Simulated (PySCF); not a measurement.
Someone meant to run HF/6-31G* run with PySCF on propyne (C3H4), singlet, at a GFN2-xTB geometry.

Here is a job for PySCF.
```python
from pyscf import gto, scf

mol = gto.M(
    atom='''
C     0.00251601   -0.00427449    0.21384286
C    -0.01028846   -0.01351722    1.40987627
C     0.00901665    0.01179166   -1.23156806
H    -0.03481017   -0.01436157    2.45813969
H    -0.01568984    1.04063331   -1.59024389
H     0.90833899   -0.47377787   -1.60942938
H    -0.86530420   -0.51649354   -1.61137288
''',
    basis='6-31g*',
    verbose=5,
)

mf = scf.RHF(mol)
mf.kernel
print('E =', mf.e_tot)
```

The log (banner, timings and long lists left out):

```
[INPUT] num. atoms = 7
[INPUT] num. electrons = 22
[INPUT] charge = 0
[INPUT] spin (= nelec alpha-beta = 2S) = 0
[INPUT] symmetry False subgroup None
[INPUT] Mole.unit = angstrom
[INPUT] Symbol           X                Y                Z      unit          X                Y                Z       unit  Magmom
[INPUT]  1 C      0.002516010000  -0.004274490000   0.213842860000 AA    0.004754569827  -0.008077615422   0.404104439094 Bohr   0.0
[INPUT]  2 C     -0.010288460000  -0.013517220000   1.409876270000 AA   -0.019442371644  -0.025543843765   2.664280019823 Bohr   0.0
[INPUT]  3 C      0.009016650000   0.011791660000  -1.231568060000 AA    0.017038999061   0.022283007954  -2.327326337162 Bohr   0.0
[INPUT]  4 H     -0.034810170000  -0.014361570000   2.458139690000 AA   -0.065781687650  -0.027139434019   4.645210790023 Bohr   0.0
[INPUT]  5 H     -0.015689840000   1.040633310000  -1.590243890000 AA   -0.029649500538   1.966511952000  -3.005125423363 Bohr   0.0
[INPUT]  6 H      0.908338990000  -0.473777870000  -1.609429380000 AA    1.716511919364  -0.895310418180  -3.041380745029 Bohr   0.0
[INPUT]  7 H     -0.865304200000  -0.516493540000  -1.611372880000 AA   -1.635187952436  -0.976031335707  -3.045053427752 Bohr   0.0
[INPUT] ---------------- BASIS SET ----------------
[INPUT] l, kappa, [nprim/nctr], expnt,             c_1 c_2 ...
[INPUT] H
[INPUT] 0    0    [3    /1   ]  18.731137         0.0334946
                                2.8253937         0.23472695
                                0.6401217         0.81375733
[INPUT] 0    0    [1    /1   ]  0.1612778            1
[INPUT] C
[INPUT] 0    0    [6    /1   ]  3047.5249         0.0018347
                                457.36951         0.0140373
                                103.94869         0.0688426
                                29.210155         0.2321844
                                9.286663          0.4679413
                                3.163927          0.362312
[INPUT] 0    0    [3    /1   ]  7.8682724         -0.1193324
                                1.8812885         -0.1608542
                                0.5442493         1.1434564
[INPUT] 0    0    [1    /1   ]  0.1687144            1
[INPUT] 1    0    [3    /1   ]  7.8682724         0.0689991
                                1.8812885         0.316424
                                0.5442493         0.7443083
[INPUT] 1    0    [1    /1   ]  0.1687144            1
[INPUT] 2    0    [1    /1   ]  0.8                  1

nuclear repulsion = 59.192213232051
number of shells = 26
number of NR pGTOs = 97
number of NR cGTOs = 50
basis = 6-31g*
ecp = {}
E = 0
```

**Question.** Why isn't this the intended calculation, and what should change?

**Answer.** mf.kernel was named but not called. No SCF is run; the script ends without an error and prints an energy of 0. Mend: mf.kernel().
```diff
 mf = scf.RHF(mol)
-mf.kernel
-print('E =', mf.e_tot)
+mf.kernel()
+mf.analyze()
```
The mended run converges to -115.86294 Eh.
